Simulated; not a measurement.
Results of a calculation; reference values are marked as such.
Valence configurations of Lv I (all share [Rn]). Code: a radial shooting solver on a logarithmic mesh with Libxc functionals. Model: Dirac Kohn-Sham, PBEsol, spin-unpolarised, spherical densities, finite nucleus; open shells fill j = l - 1/2 first; Fermi nuclear charge, rms radius 6.12 fm (estimated from 0.836 A^(1/3) + 0.57 fm). Energies are relative to 5f14 6d10 7s2 7p4; eigenvalues in eV.

[
 {"valence": "5f14 6d10 7s2 7p4", "E (eV)": "0.000", "e(5f5/2)": "-126.95", "e(5f7/2)": "-118.42", "e(6d3/2)": "-27.982", "e(6d5/2)": "-22.426", "e(7p1/2)": "-9.767"},
 {"valence": "5f14 6d10 7s1.5 7p4.5", "E (eV)": "8.375", "e(5f5/2)": "-128.34", "e(5f7/2)": "-119.80", "e(6d3/2)": "-29.224", "e(6d5/2)": "-23.625", "e(7p1/2)": "-10.533"},
 {"valence": "5f14 6d9.5 7s2 7p4.5", "E (eV)": "9.742", "e(5f5/2)": "-129.43", "e(5f7/2)": "-120.89", "e(6d3/2)": "-29.909", "e(6d5/2)": "-24.246", "e(7p1/2)": "-10.736"},
 {"valence": "5f14 6d10 7s1 7p5", "E (eV)": "16.981", "e(5f5/2)": "-129.68", "e(5f7/2)": "-121.14", "e(6d3/2)": "-30.418", "e(6d5/2)": "-24.778", "e(7p1/2)": "-11.260"},
 {"valence": "5f14 6d9 7s2 7p5", "E (eV)": "20.140", "e(5f5/2)": "-131.88", "e(5f7/2)": "-123.34", "e(6d3/2)": "-31.798", "e(6d5/2)": "-26.029", "e(7p1/2)": "-11.671"},
 {"valence": "5f14 6d9 7s1.5 7p5.5", "E (eV)": "29.239", "e(5f5/2)": "-133.20", "e(5f7/2)": "-124.66", "e(6d3/2)": "-32.957", "e(6d5/2)": "-27.146", "e(7p1/2)": "-12.371"},
 {"valence": "5f14 6d10 7p6", "E (eV)": "34.850", "e(5f5/2)": "-132.26", "e(5f7/2)": "-123.72", "e(6d3/2)": "-32.694", "e(6d5/2)": "-26.969", "e(7p1/2)": "-12.622"},
 {"valence": "5f14 6d9.5 7s0.5 7p6", "E (eV)": "36.622", "e(5f5/2)": "-133.36", "e(5f7/2)": "-124.83", "e(6d3/2)": "-33.385", "e(6d5/2)": "-27.597", "e(7p1/2)": "-12.831"},
 {"valence": "5f13.5 6d10 7s2 7p4.5", "E (eV)": "58.830", "e(5f5/2)": "-133.24", "e(5f7/2)": "-124.62", "e(6d3/2)": "-30.724", "e(6d5/2)": "-24.912", "e(7p1/2)": "-10.826"},
 {"valence": "5f13 6d10 7s2 7p5", "E (eV)": "120.52", "e(5f5/2)": "-139.56", "e(5f7/2)": "-130.85", "e(6d3/2)": "-33.469", "e(6d5/2)": "-27.401", "e(7p1/2)": "-11.868"}
]

A standard periodic table (an extrapolation for this element) lists [Rn] 5f14 6d10 7s2 7p4 as the ground configuration; this level of theory agrees among the configurations tried. The energies are those of spherical spin-averaged densities, not of single terms.

Timing: 10 timed runs behind this took 0.37 to 0.4 s of wall time each (median 0.39 s), on one thread (processor not recorded).
